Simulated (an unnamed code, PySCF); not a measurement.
Here is a job for PySCF.
```python
from pyscf import gto, scf, dft

mol = gto.Mole()
mol.atom = '''
    C     2.558238   -0.823924    0.269370
    C     1.224628   -0.198242    0.069272
    C     1.215869    1.172678   -0.337744
    C    -0.032208    1.570285   -0.467348
    C    -1.262946    1.120023   -0.343658
    C    -1.215568   -0.249405    0.065370
    C    -2.522096   -0.933599    0.252149
    C     0.017475   -0.853489    0.254786
    H     3.153530   -0.770182   -0.641084
    H     3.111224   -0.311510    1.055839
    H     2.444670   -1.867921    0.549282
    H     2.129903    1.716148   -0.489379
    H    -2.198330    1.623206   -0.503894
    H    -2.367235   -1.942829    0.624524
    H    -3.148692   -0.392996    0.959833
    H    -3.064062   -0.991403   -0.691389
    H     0.038641   -1.888476    0.563095
'''
mol.basis = 'sto-3g'
mol.charge = 1
mol.spin = 0
mol.verbose = 4
mol.build()

mf = dft.RKS(mol)
mf.xc = 'r2scan'
mf.grids.atom_grid = (99, 590)
mf.grids.prune = None
mf.kernel()
```

Question: Convert this to an input for the unnamed code.

Answer: Several could match; the one computed here: 
Unnamed-code input:
```yaml
crystal:
  periodic: [false, false, false]
  atoms:
    - {symbol: C, position_ang: [2.55823815, -0.82392382, 0.26936967]}
    - {symbol: C, position_ang: [1.22462785, -0.19824241, 0.06927179]}
    - {symbol: C, position_ang: [1.21586897, 1.17267836, -0.33774433]}
    - {symbol: C, position_ang: [-0.03220775, 1.57028494, -0.46734828]}
    - {symbol: C, position_ang: [-1.26294586, 1.12002317, -0.34365766]}
    - {symbol: C, position_ang: [-1.21556843, -0.24940498, 0.06536973]}
    - {symbol: C, position_ang: [-2.52209614, -0.93359853, 0.25214904]}
    - {symbol: C, position_ang: [0.01747502, -0.85348942, 0.25478576]}
    - {symbol: H, position_ang: [3.15353020, -0.77018236, -0.64108426]}
    - {symbol: H, position_ang: [3.11122387, -0.31150973, 1.05583863]}
    - {symbol: H, position_ang: [2.44467014, -1.86792137, 0.54928201]}
    - {symbol: H, position_ang: [2.12990282, 1.71614759, -0.48937936]}
    - {symbol: H, position_ang: [-2.19833044, 1.62320590, -0.50389399]}
    - {symbol: H, position_ang: [-2.36723485, -1.94282864, 0.62452369]}
    - {symbol: H, position_ang: [-3.14869236, -0.39299632, 0.95983261]}
    - {symbol: H, position_ang: [-3.06406182, -0.99140305, -0.69138899]}
    - {symbol: H, position_ang: [0.03864135, -1.88847572, 0.56309524]}
basis:
  gaussian:
    orbitals: STO-3G
hamiltonian:
  xc: r2scan
total_charge: 1
accuracy: high
```

Both were run: PySCF gave -306.019011 Eh and the unnamed code -306.019072 Eh, 0.060 mEh apart.
